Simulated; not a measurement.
`[CH3][Zn][Br]` + `F[SiH]1CO1` → `[CH3][Zn][F]` + `Br[SiH]1CO1` at 400 K and 1 bar (redistribution).

Calculated with an electronic-structure code (gas phase, PBE0-D4/def2-TZVP geometries, no zero-point term in ΔE). CCSD(T)/CBS is the MP2 limit (def2-TZVPP, def2-QZVPP) plus CCSD(T) − MP2 in def2-TZVPP, frozen cores. For Br outer-core shells are correlated without core-valence functions, which leaves a few kJ/mol of doubt a bond. Scalar relativity is left out up to krypton.

| species | CCSD(T)/CBS energy (Eh) | H − E (kJ/mol) | S (J/(mol·K)) |
| --- | --- | --- | --- |
| `[CH3][Zn][Br]` | -4391.61974 | 118.9 | 324.4 |
| `F[SiH]1CO1` | -503.94479 | 132.9 | 308.3 |
| `[CH3][Zn][F]` | -1918.06698 | 120.3 | 299.5 |
| `Br[SiH]1CO1` | -2977.45276 | 130.2 | 334.0 |

H − E and S are ideal-gas, rigid-rotor, harmonic terms from PBE0-D4/def2-TZVP, for one conformer and one mirror image of each species. 1 Eh = 2625.50 kJ/mol, R = 8.31446 J/(mol·K).

Task: By hand: ΔE, ΔH, ΔS and ΔG.

Result: ΔE = (-1918.06698) + (-2977.45276) − (-4391.61974) − (-503.94479) = 0.04479 Eh = 117.6 kJ/mol. Δ(H − E) = 120.3 + 130.2 − 118.9 − 132.9 = -1.3, so ΔH = 116.3 kJ/mol. ΔS = 299.5 + 334.0 − 324.4 − 308.3 = 0.8 J/(mol·K). ΔG = 116.3 − 400 × (0.8)/1000 = 116.0 kJ/mol.

Task: By hand: the equilibrium constant, and the temperature at which ΔG would vanish if ΔH and ΔS stayed fixed.

Result: log₁₀ K = −ΔG/(RT ln 10) = -15.1. ΔG = 0 at ΔH/ΔS = 145375 K, far beyond where these terms or the molecules hold.

The number of gas molecules stays the same, so ΔS is small and ΔH decides. A doubt of 5 kJ/mol in ΔE shifts log₁₀ K by 0.7 here. Other conformers and mirror images would add mixing entropy, several J/(mol·K) or more a flexible species. These are equilibria of isolated gas molecules and say nothing of rates. Largest T1 diagnostic: 0.016 (customary marks: 0.02 for closed shells, 0.045 for open ones).

Wall times of runs on species here (6 to 7 atoms): PBE0-D4/def2-TZVPP single point (4 runs), 0.75 to 3.1 s each on 2 to 4 threads; PBE0-D4/def2-TZVP relaxation (4 runs), 5.5 to 25 s each on 2 to 4 threads; MP2/def2-QZVPP single point (2 runs), 10 to 18 s each on 2 threads; CCSD(T)/def2-TZVPP single point (2 runs), 33 to 83 s each on 2 threads; PBE0-D4/def2-TZVP vibrational analysis (4 runs), 15 s to 1.7 min each on 2 to 4 threads. They ran on various AMD EPYC, Arm Neoverse and Intel Xeon processors. The hosts were shared, and the program was a development build.
